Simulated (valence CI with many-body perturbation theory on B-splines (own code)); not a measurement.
## E1 line list for Db I

Method: configuration interaction combined with many-body perturbation theory (CI+MBPT): five valence electrons over a frozen Dirac-Fock core [Rn] 5f14, radial functions for each j: 7 s, 7 p, 8 d, 6 f, 4 g, 1 h, with the one-electron correlation potential Σ1 (screened to all orders), the two-electron term Σ2, the three-electron term Σ3, Breit, model QED; selected single and double excitations, second order for the rest, scaled by the run's own slope (own B-spline code, finite nucleus).

With an open or low-lying d shell, typical errors are a few hundred cm⁻¹, and configurations can be misplaced against each other by 1,000 to 3,000. Among the levels kept, up to 1300 cm⁻¹ of a level comes from second order outside the variational space, and about a tenth of that is noise between levels of different J, which matters for small intervals.

Lines 101 to 150 of 189 in falling wavelength, among levels below 30281 cm⁻¹, chosen from the strongest by gf and those to the six lowest levels. Wavelengths and rates use the calculated energies, so an error of 400 cm⁻¹ moves a line at 725.7 nm by 2.9 % and its rate by three times that or more. Electric multipoles are in the length gauge, E1 and E2 with the static RPA response of the core. Weak lines are less certain than strong ones. Lines between different terms over intervals too small for the method are left out, as are lines whose strength nearly cancels. The highest levels of a list are the least certain.

Names give the largest LS component (configuration and term), which can be under half, so a name can repeat, a term be missing and a line seem to break the LS rules; names also repeat where a configuration has a term twice. Letters in brackets count levels of one name in rising energy.

| λ vac (nm) | Upper | Lower | A (s⁻¹) | S (a.u.) with core polarisation | S without |
| --- | --- | --- | --- | --- | --- |
| 725.7 | 6d2 7s2 7p 4D°_3/2 [b] | 6d3 7s2 2D_3/2 [a] | 1.66e+06 | 1.25e+00 | 1.43e+00 |
| 716.2 | 6d2 7s2 7p 2F°_5/2 [a] | 6d3 7s2 4P_5/2 | 5.85e+04 | 6.37e-02 | 7.24e-02 |
| 714.9 | 6d2 7s2 7p 4F°_7/2 [b] | 6d3 7s2 2H_9/2 | 1.27e+04 | 1.83e-02 | 9.12e-03 |
| 712.9 | 6d2 7s2 7p 4D°_1/2 [a] | 6d3 7s2 4F_3/2 | 5.99e+05 | 2.14e-01 | 2.82e-01 |
| 711.6 | 6d2 7s2 7p 4D°_7/2 [b] | 6d3 7s2 2G_7/2 | 2.32e+05 | 3.30e-01 | 3.21e-01 |
| 706.5 | 6d2 7s2 7p 4F°_5/2 | 6d3 7s2 4F_5/2 | 2.09e+06 | 2.18e+00 | 2.58e+00 |
| 706.0 | 6d3 7s 7p 6G°_3/2 [b] | 6d3 7s2 4P_1/2 | 1.05e+06 | 7.30e-01 | 8.73e-01 |
| 699.4 | 6d3 7s2 2F_7/2 | 6d2 7s2 7p 4G°_5/2 | 2.42e+03 | 3.26e-03 | 3.94e-03 |
| 696.9 | 6d2 7s2 7p 4D°_7/2 [b] | 6d3 7s2 4P_5/2 | 9.97e+04 | 1.33e-01 | 1.57e-01 |
| 694.8 | 6d2 7s2 7p 2F°_5/2 [b] | 6d3 7s2 2D_3/2 [a] | 7.66e+05 | 7.61e-01 | 8.38e-01 |
| 682.4 | 6d2 7s2 7p 4S°_3/2 | 6d3 7s2 2D_3/2 [a] | 4.03e+05 | 2.53e-01 | 2.90e-01 |
| 677.8 | 6d3 7s 7p 6G°_3/2 [b] | 6d3 7s2 4P_3/2 | 1.34e+04 | 8.21e-03 | 1.47e-02 |
| 677.3 | 6d3 7s2 2D_3/2 [b] | 6d2 7s2 7p 4D°_1/2 [a] | 2.09e+05 | 1.28e-01 | 1.62e-01 |
| 674.5 | 6d2 7s2 7p 4F°_7/2 [a] | 6d3 7s2 4F_7/2 | 2.85e+06 | 3.45e+00 | 4.05e+00 |
| 671.7 | 6d2 7s2 7p 4D°_1/2 [c] | 6d3 7s2 4P_1/2 | 5.23e+06 | 1.56e+00 | 1.72e+00 |
| 667.8 | 6d3 7s 7p 6F°_1/2 [b] | 6d3 7s2 2D_3/2 [a] | 9.64e+05 | 2.83e-01 | 3.13e-01 |
| 665.9 | 6d3 7s 7p 6G°_3/2 [a] | 6d3 7s2 4F_5/2 | 1.37e+06 | 8.01e-01 | 8.97e-01 |
| 664.4 | 6d4 7s 6D_5/2 | 6d2 7s2 7p 4G°_5/2 | 3.51e+02 | 3.05e-04 | 3.72e-04 |
| 650.8 | 6d2 7s2 7p 4D°_3/2 [b] | 6d3 7s2 4P_5/2 | 2.98e+06 | 1.62e+00 | 1.77e+00 |
| 646.0 | 6d2 7s2 7p 4D°_1/2 [c] | 6d3 7s2 4P_3/2 | 3.13e+06 | 8.34e-01 | 9.14e-01 |
| 645.2 | 6d2 7s2 7p 4F°_7/2 [b] | 6d3 7s2 2G_7/2 | 2.05e+06 | 2.18e+00 | 2.49e+00 |
| 644.2 | 6d3 7s 7p 6G°_5/2 [a] | 6d3 7s2 4F_7/2 | 3.01e+06 | 2.39e+00 | 2.69e+00 |
| 642.4 | 6d2 7s2 7p 4F°_3/2 [b] | 6d3 7s2 4P_1/2 | 2.30e+05 | 1.20e-01 | 1.67e-01 |
| 637.7 | 6d2 7s2 7p 2F°_5/2 [b] | 6d3 7s2 2G_7/2 | 3.23e+06 | 2.48e+00 | 2.75e+00 |
| 635.3 | 6d3 7s 7p 6G°_5/2 [a] | 6d3 7s2 4P_3/2 | 1.50e+06 | 1.14e+00 | 1.32e+00 |
| 633.1 | 6d2 7s2 7p 4F°_7/2 [b] | 6d3 7s2 4P_5/2 | 2.94e+04 | 2.94e-02 | 2.30e-02 |
| 632.6 | 6d3 7s2 2P_3/2 | 6d2 7s2 7p 4G°_5/2 | 7.31e+04 | 3.65e-02 | 5.07e-02 |
| 625.9 | 6d2 7s2 7p 2F°_5/2 [b] | 6d3 7s2 4P_5/2 | 4.15e+05 | 3.01e-01 | 3.27e-01 |
| 624.1 | 6d2 7s2 7p 4D°_7/2 [a] | 6d3 7s2 4F_9/2 | 7.83e+06 | 7.51e+00 | 8.47e+00 |
| 621.4 | 6d2 7s2 7p 2D°_5/2 | 6d3 7s2 4F_3/2 | 1.94e+05 | 1.38e-01 | 1.72e-01 |
| 618.9 | 6d2 7s2 7p 4F°_3/2 [b] | 6d3 7s2 4P_3/2 | 5.07e+06 | 2.37e+00 | 2.72e+00 |
| 615.8 | 6d2 7s2 7p 4S°_3/2 | 6d3 7s2 4P_5/2 | 6.00e+06 | 2.77e+00 | 3.05e+00 |
| 614.7 | 6d3 7s2 2D_3/2 [b] | 6d2 7s2 7p 4F°_3/2 [a] | 1.51e+06 | 6.94e-01 | 8.98e-01 |
| 609.8 | 6d2 7s2 7p 4D°_3/2 [a] | 6d3 7s2 4F_3/2 | 2.09e+01 | 9.35e-06 | 4.01e-05 |
| 609.0 | 6d2 7s2 7p 4D°_1/2 [b] | 6d3 7s2 4F_3/2 | 2.66e+05 | 5.94e-02 | 7.65e-02 |
| 595.0 | 6d3 7s 7p 6G°_5/2 [b] | 6d3 7s2 4F_7/2 | 4.07e+06 | 2.54e+00 | 2.80e+00 |
| 594.3 | 6d4 7s 6D_7/2 | 6d2 7s2 7p 4G°_5/2 | 1.40e+02 | 1.16e-04 | 1.36e-04 |
| 587.4 | 6d3 7s 7p 6G°_5/2 [b] | 6d3 7s2 4P_3/2 | 2.92e+05 | 1.76e-01 | 1.77e-01 |
| 582.9 | 6d3 7s 7p 6G°_7/2 | 6d3 7s2 4F_9/2 | 1.56e+06 | 1.22e+00 | 1.39e+00 |
| 566.5 | 6d3 7s 7p 6G°_3/2 [b] | 6d3 7s2 4F_5/2 | 2.06e+06 | 7.40e-01 | 8.39e-01 |
| 564.4 | 6d2 7s2 7p 4D°_7/2 [a] | 6d3 7s2 4F_7/2 | 7.41e+04 | 5.26e-02 | 3.35e-02 |
| 561.1 | 6d2 7s2 7p 4G°_9/2 [b] | 6d3 7s2 4F_9/2 | 6.71e+05 | 5.85e-01 | 6.50e-01 |
| 557.3 | 6d2 7s2 7p 4F°_7/2 [a] | 6d3 7s2 4F_5/2 | 1.06e+04 | 7.22e-03 | 1.26e-02 |
| 542.2 | 6d2 7s2 7p 4D°_7/2 [b] | 6d3 7s2 4F_9/2 | 1.16e+06 | 7.29e-01 | 7.80e-01 |
| 536.5 | 6d3 7s 7p 6G°_5/2 [a] | 6d3 7s2 4F_5/2 | 1.31e+04 | 5.98e-03 | 1.48e-02 |
| 534.5 | 6d2 7s2 7p 4P°_3/2 | 6d3 7s2 4P_1/2 | 7.37e+05 | 2.22e-01 | 2.41e-01 |
| 530.4 | 6d3 7s 7p 6G°_7/2 | 6d3 7s2 4F_7/2 | 1.39e+04 | 8.19e-03 | 1.36e-02 |
| 528.0 | 6d2 7s2 7p 4F°_5/2 | 6d3 7s2 4F_3/2 | 3.46e+02 | 1.51e-04 | 6.64e-04 |
| 524.7 | 6d2 7s2 7p 4F°_3/2 [b] | 6d3 7s2 4F_5/2 | 3.41e+06 | 9.73e-01 | 1.05e+00 |
| 518.2 | 6d2 7s2 7p 4P°_3/2 | 6d3 7s2 4P_3/2 | 1.45e+04 | 3.99e-03 | 2.97e-03 |

Cost: the run behind this took 18 min (wall time) on one thread of Intel Xeon at 2.3 GHz. The host was shared with other jobs.
